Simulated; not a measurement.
Starting geometry of a relaxation: AlH4, start shape: square pyramidal with the centre at the apex.

```xyz
5

Al     0.0000     0.0000     0.5145
H      1.3791     0.0000    -0.1286
H      0.0000     1.3791    -0.1286
H     -1.3791     0.0000    -0.1286
H      0.0000    -1.3791    -0.1286
```
Charge 0, spin multiplicity 2.

Task: Where does a relaxation with frozen-core CCSD(T)/def2-TZVP, unrestricted take it?

Result: After 6 energy evaluations the energy has fallen by 41.4 kcal/mol and the intended bonds are there, in a shape that is square planar. The end point (D4h): saddle of order 3, 646i, 646i, 561i cm⁻¹. The lowest imaginary mode moves mainly H3, H5.
Displaced along the imaginary mode, the structure relaxes by a further 15.1 kcal/mol and now it ends as separated AlH3 + H (closest contact H3···H4 4.2 Å), SMILES [AlH3].[H]. No longer counted as bonds: Al1–H4 (1.65 → 4.73 Å). The end point (C2v): very flat minimum (lowest mode 10i cm⁻¹; its symmetry is not resolved).

Final geometry:
```xyz
5

Al     0.8577    -0.0127    -0.0036
H      2.4384    -0.0161     0.0095
H      0.0704     1.3581    -0.0100
H     -3.8749     0.0010     0.0142
H      0.0645    -1.3800    -0.0101
```

Another start of this set ends 1.08 kcal/mol lower at this level (AlH3 + H, closest contact Al···H 2.25 Å; C3v). At the end point <S²> of the reference = 0.75. At the end point: Which piece holds the spin is not read from the run. At the end point: Distances between the pieces and their soft modes are only loosely converged. Bonds are judged by distance (1.2 times the sum of covalent radii, 1.32 for bridging hydrogen, 1.5 where pieces are held stiffly; atoms across a flat four-ring of two O, N, S or halogen bridges, and doubly bridged s-block atoms, are not joined).
